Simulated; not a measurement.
`[CH3][SbH][CH2]S` + `CCCCC(C)C` → `CCCCCC(C)C` + `S[CH2][SbH2]`  (formal exchange of groups at a C–Sb bond)

Program: an electronic-structure code. Geometries: PBE0-D4/def2-TZVP. ΔE: electronic, gas phase. CCSD(T)/CBS adds triple-zeta CCSD(T) − MP2 to the extrapolated MP2 energy (def2 sets, frozen cores). DFT in def2-TZVPP. B3LYP here is the variant with VWN-RPA as its local correlation; programs differ in this. def2 core potentials past Kr. For Sb outer-core shells are correlated without core-valence functions, which leaves a few kJ/mol of doubt a bond. Each species was taken in one conformer, which may not be the lowest.

| level | ΔE (kJ/mol) | difference from CCSD(T)/CBS |
| --- | --- | --- |
| r2SCAN-D4 | 28.6 | -2.5 |
| B3LYP-D4 | 28.7 | -2.4 |
| ωB97M-V | 25.3 | -5.8 |
| PBE | 29.4 | -1.7 |
| PBE0 | 26.3 | -4.8 |
| MP2/def2-TZVPP | 31.1 | 0.0 |
| SCS-MP2/def2-TZVPP | 27.9 | -3.2 |
| HF/def2-QZVPP | 19.4 | -11.7 |
| SCS-MP2/def2-QZVPP | 30.7 | -0.4 |
| HF/CBS(def2) | 19.4 | -11.7 |
| CCSD(T)/CBS | 31.1 | 0 |

Largest T1 diagnostic among the species: 0.013.

In def2-TZVPP, CCSD(T) changes the Hartree–Fock value by +6.8 kJ/mol (the triples alone add +2.1 kJ/mol) and MP2 changes it by +12.0 kJ/mol. From PBE to PBE0 (25 % exact exchange), in def2-TZVPP and without D4, ΔE moves by −3.1 kJ/mol.

CCSD(T)/CBS has its own doubt, a few kJ/mol and more with outer-core shells, so smaller differences from it don't rank the levels.

Wall times of runs on species here (8 to 26 atoms): B3LYP-D4/def2-TZVPP single point (4 runs), 4.4 to 6 s each on 2 to 6 threads, plus one NVIDIA H100 GPU for 2 of the runs; PBE0-D4/def2-TZVP vibrational analysis, 2.1 min on 2 threads. They ran on Arm Neoverse V1 or Arm Neoverse V2 (where recorded). Some hosts and some GPUs were shared, and the program was a development build.
